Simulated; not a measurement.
Species: Ba III. Configuration: [Xe] (the NIST ground configuration).

Method: scalar-relativistic Kohn-Sham, B86b exchange with PBE correlation, spin-polarised, spherical densities, point nucleus; computed with a radial shooting solver on a logarithmic mesh with Libxc functionals.

Energy parts (eV):
part                      energy
total                 -221387.15
kinetic                233722.72
electron-nucleus      -534998.49
Hartree                 85276.99
exchange-correlation    -5388.38

Orbitals (lengths in bohr, moments of r in powers of bohr; <r^-3> diverges for s and p1/2; r(max) is where P^2 peaks):
orbital  occ.  eigenvalue (eV)      <r^2>      <r>  <r^-3>   r(max)
1s          2        -37276.96  0.0008882  0.02558       -  0.01642
2s          2        -5902.494    0.01421   0.1097       -  0.09287
2p          6        -5293.871    0.01129  0.09618    7027  0.07463
3s          2        -1255.873    0.09737   0.2919       -   0.2663
3p          6        -1060.778    0.09744   0.2899    1382   0.2606
3d         10        -777.5264    0.08387   0.2666   189.9   0.2152
4s          2        -256.4681     0.5122   0.6738       -   0.6250
4p          6        -193.5446     0.5820   0.7154   288.7   0.6536
4d         10        -102.1930     0.7436   0.8001   31.90   0.6952
5s          2         -46.0013      2.991    1.632       -    1.471
5p          6         -30.9245      4.054    1.894   39.69    1.667
6s          0         -12.3144      17.14    3.921       -    3.601
4f          0         -10.3673      3.084    1.488   2.498   0.8226

The highest occupied level is 5p at -30.924 eV. Summed over all electrons, <r^2> = 43.97 bohr^2, which gives a Langevin (diamagnetic) susceptibility term of -34.8 x 10^-6 cm^3/mol. For comparison, the ionisation energy in NIST's Atomic Spectra Database is 35.844 eV (measured). In exact Kohn-Sham theory the highest level is minus the ionisation energy, but local and semilocal functionals leave it too shallow, through self-interaction and a potential that decays too fast; potentials with the right tail come closer.

The run behind this took 0.28 s of wall time on one thread (processor not recorded).
